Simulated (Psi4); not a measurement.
selenium hexafluoride (F6Se), singlet, at a GFN2-xTB geometry.

Input for Psi4:
```
memory 2 GB

molecule mol {
0 1
  F     0.972274   -1.319899   -0.497489
  Se   -0.000000    0.000000    0.000000
  F     1.229734    1.089143   -0.486281
  F    -1.229734   -1.089143    0.486281
  F    -0.690930    0.081125   -1.565561
  F     0.690930   -0.081125    1.565561
  F    -0.972274    1.319899    0.497489
}

set basis sto-3g
set reference rks
set scf_type pk
set puream true
set d_convergence 1e-8
set dft_radial_points 99
set dft_spherical_points 590

energy('cam-b3lyp')
print_variables()
```

What does this run give for the dipole moment, nuclear repulsion energy, number of basis functions?


The dipole moment comes out as 0.00 D. The nuclear repulsion energy is 816.9494 Eh and the number of basis functions is 48.
